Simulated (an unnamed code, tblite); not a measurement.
Cost and result up the ladder for W(NEt)Br4 (C2H5Br4NW) (13 atoms). Charge 0, multiplicity 1. Geometry: r2SCAN-D4/def2-SVP.

Cartesian coordinates in Å:
```
W 1.2827 -1.0722 1.0023
N -0.1328 -0.3229 0.3974
C -1.2519 0.3473 -0.1643
C -0.8383 1.2633 -1.3123
H -1.9701 -0.4229 -0.5026
H -1.7434 0.9167 0.6468
H -1.7277 1.7693 -1.7155
H -0.1261 2.0255 -0.9648
H -0.3640 0.6867 -2.1195
Br 0.4027 -2.5898 2.7621
Br 1.9375 0.4889 2.8256
Br 3.0624 -0.0234 -0.3814
Br 1.4691 -3.0666 -0.4739
```

The unnamed code on 2 threads of AMD EPYC 7R13 on a shared host and a share (18 GiB) of an NVIDIA H100 80GB HBM3; xTB runs through tblite. Times are rough, summed over both states, and most runs start from the orbitals of an earlier one. PBE0-D4/def2-TZVP serves as the yardstick here, not as an exact answer. The other state is a triplet at its own geometry.

In the def2 sets W takes a core potential; there is no spin–orbit coupling. The xTB rows come from tblite.

Run but left out: HF/def2-SVP, MP2/def2-SVP (singlet: restricted singlet, unstable towards broken spin symmetry); PBE-QIDH/def2-TZVP (singlet: restricted singlet, unstable in another Hartree–Fock run and untested here).

xTB has no spin-polarisation term.

```tsv
level	functions	triplet − singlet (eV)	difference from PBE0-D4/def2-TZVP (eV)
GFN2-xTB	62	2.26	0.78
B97M-V/def2-TZVP	355	1.44	-0.03
GFN1-xTB	67	2.02	0.55
PBE-D4/def2-TZVP	355	1.43	-0.04
PBE0-D4/def2-TZVP	355	1.47	0.00
r2SCAN-D4/def2-TZVP	355	1.44	-0.04
```

Estimate how long each takes.

PBE-D4/def2-TZVP 27 s; r2SCAN-D4/def2-TZVP 32 s; PBE0-D4/def2-TZVP 32 s; B97M-V/def2-TZVP 43 s. On shared hardware such times vary by a factor of up to 3.
